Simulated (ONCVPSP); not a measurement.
## Logarithmic derivatives: lithium (Li), ONCV

- Element: Li (Z = 3)
- Generator: ONCVPSP 4.0.1
- Type: optimised norm-conserving Vanderbilt (ONCV)
- Functional: PBEsol
- Relativity: scalar-relativistic
- Frozen core: [He]
- Valence charge: 1
- Reference configuration: 2p1
- Partial waves: s scattering state at 0.35 Ha: rc 3.85 bohr, ncon 3, nbas 6, qcut 1.9 1/bohr, 2 projectors, debl 2.5 Ha; 2p: rc 4.00 bohr, ncon 3, nbas 6, qcut 1.7 1/bohr, 2 projectors, debl 3.3 Ha; d scattering state at 0.05 Ha: rc 3.60 bohr, ncon 4, nbas 7, qcut 2.6 1/bohr, 2 projectors, debl 3.4 Ha
- Local potential: polynomial inside 3.50 bohr (lpopt 5, dvloc0 4 Ha)
- Core correction: polynomial model core, fcfact 0.35

In the s channel the program set the typed energies aside and used 0.050, 2.550 Ha.

The phase is arctan(r·R′/R) of the radial function R(r), unwrapped; energies in Ha, scanned from -2 to 5 Ha. A pole is an energy at which the radial function vanishes at the test radius. The pseudo phase is shifted by a multiple of π to meet the all-electron one at the reference energy, and phase errors are pseudo minus all-electron; the curves can meet again beyond the range given. Levels narrower than the energy grid can be missing from the lists of poles. Where the grid stepped over a known ghost or core level, its pole and its step of π were put in at the level’s energy.

```
channel  radius (bohr)  reference energy (Ha)      poles, all-electron  poles, pseudo  unbroken range about the reference energy with phases within 0.05 rad  phase error 1 Ha above the reference energy (rad)
      s           3.90                   0.05  -1.95, 0.13, 1.44, 3.53     0.15, 2.89                                                             0.0 to 0.2                                             +2.789
      p           4.07                  -0.06         0.17, 1.14, 2.78     0.64, 3.18                                                            -0.1 to 0.0                                             +3.029
      d           3.65                   0.05         0.87, 2.54, 5.00     1.60, 4.34                                                              below 0.2                                             +0.174
```

Note: ghosts flagged at negative energy: d at -612.4 eV; GHOST(+) flagged for s at 79.7 eV, p at 88.0 eV, d at 422.1 eV, p at 469.4 eV. A true bound ghost makes a file unfit for plane-wave use.

Phases in the p channel:

| E (Ha) | all-electron | pseudo |
| --- | --- | --- |
| -1.98 | 1.426 | 1.462 |
| -1.62 | 1.407 | 1.452 |
| -1.26 | 1.379 | 1.435 |
| -0.90 | 1.330 | 1.406 |
| -0.54 | 1.218 | 1.330 |
| -0.18 | 0.459 | 0.663 |
| 0.18 | -1.593 | -1.430 |
| 0.54 | -3.593 | -1.556 |
| 0.90 | -4.605 | -1.597 |
| 1.26 | -4.757 | -1.619 |
| 1.62 | -5.010 | -1.633 |
| 1.98 | -7.486 | -1.646 |
| 2.34 | -7.763 | -1.657 |
| 2.70 | -7.841 | -1.669 |
| 3.06 | -7.903 | -1.690 |
| 3.42 | -8.015 | -4.824 |
| 3.78 | -9.665 | -4.841 |
| 4.14 | -10.841 | -4.858 |
| 4.50 | -10.936 | -4.879 |
| 4.86 | -10.979 | -4.909 |

Time and hardware: the ONCVPSP run behind this needed 3 s of wall time on one thread (processor not recorded).
